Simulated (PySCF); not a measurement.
C5H12N2Si.
Numbering: `[CH2:1]1[CH2:2][N:3]([CH:4]2[CH2:5][CH2:6]2)[SiH2:7][NH:8]1` (hydrogens: H9, H10 on C1; H11, H12 on C2; H13 on C4; H14, H15 on C5; H16, H17 on C6; H18, H19 on Si7; H20 on N8)

Structure used (PBE0-D3(BJ)/def2-SVP), in Å, numbered top down from 1:
```xyz
20
C5H12N2Si angstrom
C     -2.238   -0.226   -0.903
C     -0.744   -0.334   -1.207
N     -0.048   -0.313    0.067
C      1.323   -0.673    0.082
C      2.269    0.025    1.009
C      2.365    0.268   -0.469
Si    -0.984    0.499    1.286
N     -2.357    0.670    0.236
H     -2.642   -1.239   -0.695
H     -2.778    0.165   -1.782
H     -0.529   -1.269   -1.755
H     -0.422    0.504   -1.860
H      1.521   -1.743   -0.082
H      3.044   -0.572    1.497
H      1.877    0.838    1.629
H      2.007    1.231   -0.842
H      3.216   -0.149   -1.016
H     -0.459    1.824    1.755
H     -1.172   -0.325    2.528
H     -3.300    0.850    0.557
```

All values: PBE0/pcSseg-1 and wB97X-D/def2-SVPD (PySCF, non-relativistic), on one gas-phase PBE0-D3(BJ)/def2-SVP geometry that isn't relaxed in the solvent. The solvent is an IEF-PCM continuum (Bondi radii, 1.10 Å for H, scaled by 1.2). Specific hydrogen bonds and non-electrostatic terms are outside this model.

Gas phase at PBE0/pcSseg-1: HOMO -6.06 eV, LUMO 0.80 eV, dipole 0.99 D.

**Question.** What does the continuum do to the energy, the frontier levels and the dipole at PBE0/pcSseg-1 in cyclohexane and acetonitrile?

**Answer.** 
| solvent | ε | E(solvent) − E(gas) (kJ/mol) | polarisation term (kJ/mol) | distortion of the solute (kJ/mol) | HOMO (eV) | LUMO (eV) | dipole (D) |
| --- | --- | --- | --- | --- | --- | --- | --- |
| cyclohexane | 2.017 | -5.31 | -5.49 | 0.18 | -6.04 | 0.83 | 1.10 |
| acetonitrile | 35.69 | -14.06 | -15.36 | 1.30 | -6.06 | 0.83 | 1.28 |

The polarisation term is half the interaction of the solute with the surface charges that it induces; the rest is the cost of distorting the solute's density. The sum is the electrostatic part of solvation alone. From cyclohexane to acetonitrile the lowering changes by a factor 2.65, Onsager's factor (ε − 1)/(2ε + 1) by 2.37 and ε itself by 17.7.

**Question.** Give the dipole vector in the frame of the coordinates (D, pointing from negative to positive charge), gas and acetonitrile.

**Answer.** Gas (-0.49, -0.57, -0.65), solvent (-0.61, -0.74, -0.84). Its length changes by +29 % and its direction by less than 1°.

**Question.** Which Hirshfeld charges (PBE0/pcSseg-1) respond most in acetonitrile (means over atoms taken as equivalent)?

**Answer.** 
```tsv
atoms	environment	gas (e)	solvent (e)	change
H20	N–H hydrogen	+0.117	+0.126	+0.009
N8	silicon-bound nitrogen	-0.255	-0.260	-0.005
Si7	SiH2 silicon	+0.386	+0.381	-0.005
H18/H19	Si–H hydrogen	-0.096	-0.100	-0.004
N3	silicon-bound nitrogen	-0.173	-0.177	-0.004
H9/H10	methylene hydrogen	+0.033	+0.037	+0.004
H14/H17	methylene hydrogen	+0.047	+0.050	+0.003
H13	methine hydrogen	+0.037	+0.040	+0.003
```

**Question.** Which Mayer bond orders change most in acetonitrile?

**Answer.** 
```json
{"bond": "Si7–N8", "length (Å)": "1.737", "gas": "0.987", "solvent": "1.002", "change": "+0.015"}
{"bond": "N8–H20", "length (Å)": "1.012", "gas": "0.932", "solvent": "0.923", "change": "-0.009"}
{"bond": "N3–Si7", "length (Å)": "1.738", "gas": "0.928", "solvent": "0.936", "change": "+0.008"}
{"bond": "C2–N3", "length (Å)": "1.452", "gas": "0.923", "solvent": "0.916", "change": "-0.007"}
{"bond": "N3–C4", "length (Å)": "1.417", "gas": "0.956", "solvent": "0.950", "change": "-0.006"}
{"bond": "N8–C1", "length (Å)": "1.454", "gas": "0.961", "solvent": "0.955", "change": "-0.006"}
{"bond": "C5–H14", "length (Å)": "1.093", "gas": "0.954", "solvent": "0.951", "change": "-0.003"}
{"bond": "C6–H17", "length (Å)": "1.093", "gas": "0.955", "solvent": "0.952", "change": "-0.003"}
```

**Question.** How do the nuclear quadrupole coupling constants eQVzz/h respond in acetonitrile?

**Answer.** 
```tsv
nucleus	Q (barn)	gas (MHz)	solvent (MHz)	η gas	η solvent
14N at N3	0.02044	-5.67	-5.60	0.32	0.31
14N at N8	0.02044	-5.25	-5.07	0.37	0.37
```

Gas phase at wB97X-D/def2-SVPD: HOMO -7.96 eV, LUMO 2.13 eV, dipole 0.92 D.

**Question.** What does the continuum do to the energy, the frontier levels and the dipole at wB97X-D/def2-SVPD in acetonitrile?

**Answer.** 
| solvent | ε | E(solvent) − E(gas) (kJ/mol) | polarisation term (kJ/mol) | distortion of the solute (kJ/mol) | HOMO (eV) | LUMO (eV) | dipole (D) |
| --- | --- | --- | --- | --- | --- | --- | --- |
| acetonitrile | 35.69 | -13.73 | -15.39 | 1.66 | -7.95 | 2.19 | 1.24 |

**Question.** How does the static polarisability (wB97X-D/def2-SVPD, frozen core, with the continuum's full static response) change?

**Answer.** 
| medium | isotropic (au) | principal values (au) | ⟨r²⟩ of the electrons (bohr²) |
| --- | --- | --- | --- |
| gas | 95.5 | 82.4, 98.0, 106.2 | 1231.5 |
| acetonitrile | 130.4 | 120.8, 133.0, 137.6 | 1230.4 |

The isotropic value in acetonitrile is 1.37 times the gas-phase one; no cavity-field correction is applied. ⟨r²⟩ is taken about the centre of nuclear charge.

The pairwise dispersion term of wB97X-D wasn't added to the energies; at a given geometry it leaves orbitals and properties as they are.

Wall time of the runs with 20 atoms in the input: PBE0/pcSseg-1 NMR shielding (3 runs), 87 to 95 s each; TDDFT wB97X-D/def2-SVPD (2 runs), 2.3 to 10 min each. They ran on one thread of Intel Xeon at 2.5 GHz. Each time covers all that its run computed. The hosts were shared, so the times are rough.
